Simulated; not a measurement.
`C[CH2][Zn][Cl]` + CH₃SH → `C[S][Zn][Cl]` + ethane at 500 K and 1 bar (ligand exchange at a Zn–C bond).

Isolated molecules relaxed with PBE0-D4/def2-TZVP; ΔE leaves out vibrations. CCSD(T)/CBS is the MP2 limit (def2-TZVPP, def2-QZVPP) plus CCSD(T) − MP2 in def2-TZVPP, frozen cores. This one scheme is used for every species. Scalar relativity is left out up to krypton. One conformer a species, not always the lowest.

```
         species  CCSD(T)/CBS energy (Eh)  H − E (kJ/mol)  S (J/(mol·K))
`C[CH2][Zn][Cl]`              -2317.32947           212.2          387.0
           CH₃SH               -438.22835           145.1          283.7
  `C[S][Zn][Cl]`              -2675.87800           144.2          398.2
            `CC`                -79.71954           220.5          259.9
```

H − E and S are ideal-gas, rigid-rotor, harmonic terms from PBE0-D4/def2-TZVP, for one conformer and one mirror image of each species. 1 Eh = 2625.50 kJ/mol, R = 8.31446 J/(mol·K).

Question: By hand: ΔE, ΔH, ΔS and ΔG.

Answer: ΔE = (-2675.87800) + (-79.71954) − (-2317.32947) − (-438.22835) = -0.03972 Eh = -104.3 kJ/mol. Δ(H − E) = 144.2 + 220.5 − 212.2 − 145.1 = 7.4, so ΔH = -96.9 kJ/mol. ΔS = 398.2 + 259.9 − 387.0 − 283.7 = -12.6 J/(mol·K). ΔG = -96.9 − 500 × (-12.6)/1000 = -90.6 kJ/mol.

Question: By hand: the equilibrium constant, and the temperature at which ΔG would vanish if ΔH and ΔS stayed fixed.

Answer: log₁₀ K = −ΔG/(RT ln 10) = 9.5. ΔG = 0 at ΔH/ΔS = 7690 K, far beyond where these terms or the molecules hold.

The number of gas molecules stays the same, so ΔS is small and ΔH decides. A doubt of 5 kJ/mol in ΔE shifts log₁₀ K by 0.5 here. Other conformers and mirror images would add mixing entropy, several J/(mol·K) or more a flexible species. These are equilibria of isolated gas molecules and say nothing of rates. Largest T1 diagnostic: 0.013 (customary marks: 0.02 for closed shells, 0.045 for open ones).

Wall times of runs on species here (6 to 9 atoms): PBE0-D4/def2-TZVPP single point (4 runs), 0.35 to 2.5 s each; CCSD(T)/def2-TZVPP single point (2 runs), 1.4 to 6 s each; PBE0-D4/def2-TZVP relaxation (4 runs), 2.7 to 20 s each; PBE0-D4/def2-TZVP vibrational analysis (4 runs), 7.5 s to 1.7 min each; CCSD(T)/def2-QZVPP single point (2 runs), 14 s to 4.8 min each. They ran on 2 to 4 threads of Arm Neoverse V2 or Intel Xeon 6975P-C (where recorded). Some hosts were shared, and the program was a development build.
